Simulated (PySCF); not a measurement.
## Radial density of Bh⁶³⁺ (bohrium, charge +63)

B97-3, [Kr] 4d8, high-spin 3F determinant. All numbers are calculated (PySCF 2.14, the spin-free X2C one-electron Hamiltonian (Gaussian nucleus), in an even-tempered Gaussian basis (18 s from 10 bohr⁻², ratio 2.5; 14 p from 14 bohr⁻², ratio 2.5; 8 d from 14 bohr⁻², ratio 2.5; 4 f from 62 bohr⁻², ratio 2.7; 3 g from 93 bohr⁻², ratio 2.7)).

| r (bohr) | 4πr²ρ (e/bohr) | 4πr²(ρα − ρβ) |
| --- | --- | --- |
| 0.0108 | 145.1 | 0.0082 |
| 0.0181 | 158.0 | 0.0965 |
| 0.0304 | 219.9 | 0.7526 |
| 0.0512 | 177.4 | 3.1960 |
| 0.0861 | 202.7 | 3.7515 |
| 0.145 | 113.8 | 0.4297 |
| 0.244 | 93.57 | 10.5247 |
| 0.410 | 14.00 | 1.8615 |
| 0.690 | 0.02978 | 0.0051 |

Densities and radii are taken from the X2C orbitals without a picture-change correction, which distorts them close to the nucleus.

Spin-orbit coupling is strong in this species (close to jj coupling), so the high-spin LS determinant is a model state, not a physical level.
